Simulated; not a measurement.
Ionisation ladder of tellurium, from Te44+ to Te51+. Each ion is in the ground configuration listed by NIST, and IE = E(next ion) - E(this ion), with E = 0 for the bare nucleus. All-electron calculation, scalar-relativistic Kohn-Sham, PBE, spin-unpolarised, spherical densities, point nucleus. Program: a radial shooting solver on a logarithmic mesh with Libxc functionals.

species  configuration  E (hartree)  IE, Delta-SCF (eV)  -e(HOMO) (eV)  HOMO  <r> HOMO (bohr)  IE, NIST (eV)    kind  error (eV)
Te44+     [He] 2s2 2p4  -4597.99186              7582.9         7469.3    2p            0.101           7485  theory       +97.9
Te45+     [He] 2s2 2p3  -4319.32533              7815.1         7700.6    2p           0.0998           7714  theory      +101.1
Te46+     [He] 2s2 2p2  -4032.12516              8048.6         7933.4    2p           0.0989           8240  theory      -191.4
Te47+     [He] 2s2 2p1  -3736.34519              8282.6         8167.2    2p           0.0981           8499  theory      -216.4
Te48+         [He] 2s2  -3431.96446              8852.3         8755.3    2s            0.113           8821  theory       +31.3
Te49+         [He] 2s1  -3106.64918              9043.5         8950.1    2s            0.113         9040.8  theory        +2.7
Te50+             [He]  -2774.30712               37358          36943    1s           0.0276        37196.5  theory      +161.6
Te51+              1s1  -1401.42283               38135          37767    1s           0.0275        38177.7  theory       -43.1

Reference values: NIST Atomic Spectra Database (exp. = measured, semi-emp. = semi-empirical, theory = theoretical value adopted there). The ionisation energy per charge of the ion left behind rises most, in proportion, at Te50+ ([He]), from 180.87 to 732.51 eV. Spin polarisation and multiplet splitting are left out, so open shells lie too high by an amount that depends on their filling. Spin-orbit splitting is averaged out at the scalar-relativistic level. Nuclear size, the Breit interaction and QED, all absent here, shift the 1s and 2s values of heavy ions.

Beside tabulated values, note that spin-unpolarised runs miss the spin-polarisation part of the exchange energy of open shells.

Run times: 8 timed runs behind this took 0.02 to 0.04 s of wall time each (median 0.04 s), on one thread (processor not recorded).
